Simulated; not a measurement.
Polarisability of the bohrium ion Bh+, [Rn] 5f14 6d4 7s2, at imaginary frequency. Calculated with a radial shooting solver on a logarithmic mesh with Libxc functionals: scalar-relativistic Kohn-Sham, PBE, spin-polarised, spherical densities, finite nucleus; open shells are filled with parallel spins first (spin-orbit coupling, left out, can overturn this in heavy ions); Fermi nuclear charge, rms radius 5.97 fm (estimated from 0.836 A^(1/3) + 0.57 fm). Response by self-consistent Sternheimer equations with the Hartree and adiabatic LDA kernel, the relativistic mass of each level held fixed and spin-orbit coupling left out.

w (hartree),alpha1(iw) (bohr^3)
0.00266,31.72
0.0143,31.67
0.0360,31.42
0.0697,30.64
0.118,28.86
0.186,25.69
0.280,21.22
0.413,16.20
0.605,11.52
0.892,7.704
1.35,4.832
2.12,2.790
3.59,1.416
6.94,0.5620
17.5,0.1287

Static values: alpha1 = 31.72 bohr^3 (4.700 angstrom^3; uncoupled 61.31). C6 = 343.1, triple-dipole C9 = 7465 atomic units. One-pole (London) frequency 4 C6 / (3 alpha1^2) = 0.455 hartree, against 0.505 for minus the highest occupied eigenvalue.

The calculation behind this needed 3.4 s (wall time) on one thread (processor not recorded).
